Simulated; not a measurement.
Reactions of C$_{2}$H$_{6}$BrFSi, SMILES `C[SiH2]C(F)Br`.

Gas-phase electronic energies from the program, PBE0-D4/def2-TZVP geometries. CBS: MP2 limit from def2 TZ/QZ plus the TZ coupled-cluster correction, frozen cores. This one scheme is used for every species. Double bonds are as drawn, so ΔE can hold a change between cis and trans. Elements past krypton have def2 core potentials. For As, Br, Ge, I outer-core shells are correlated without core-valence functions, which leaves a few kJ/mol of doubt a bond. Scalar relativity is left out up to krypton. Each species was taken in one conformer, which may not be the lowest.

Order these by ΔE at CCSD(T)/CBS, lowest first. (Best estimate.)
A. `C[SiH2]C(F)Br` + H₂O → `C[SiH2]C(O)F` + HBr
B. `C[SiH2]C(F)Br` + `COB(O)S` → `COB(S)OC` + `FC([SiH3])Br`
C. `C[SiH2]C(F)Br` + `[AsH3]` → `C[SiH2][AsH2]` + `FCBr`
D. `C[SiH2]C(F)Br` + `[Cl][GeH2][Cl]` → `FC([SiH3])Br` + `[CH3][GeH]([Cl])[Cl]`
E. `C[SiH2]C(F)Br` + `F/C=C/F` → `C[SiH2]/C(F)=C\F` + `FCBr`
F. `C[SiH2]C(F)Br` + `PS` → `C[SiH2]SP` + `FCBr`
G. `C[SiH2]C(F)Br` + `CSP` → `C[SiH2]SP` + `CC(F)Br`
H. `C[SiH2]C(F)Br` + HI → `FC(Br)I` + `C[SiH3]`

G (-106.8 kJ/mol), F (-74.1 kJ/mol), C (-40.3 kJ/mol), E (-12.3 kJ/mol), D (-1.0 kJ/mol), A (+11.9 kJ/mol), H (+50.8 kJ/mol), B (+102.5 kJ/mol).

Largest T1 diagnostic: 0.012, for `F/C=C/F`.

Wall-clock times of runs on species here: PBE0-D4/def2-TZVP vibrational analysis (15 runs), 0.8 s to 2.7 min each. They ran on 2 to 4 threads of various AMD EPYC, Arm Neoverse and Intel Xeon processors (where recorded). Some shared hosts; development build.
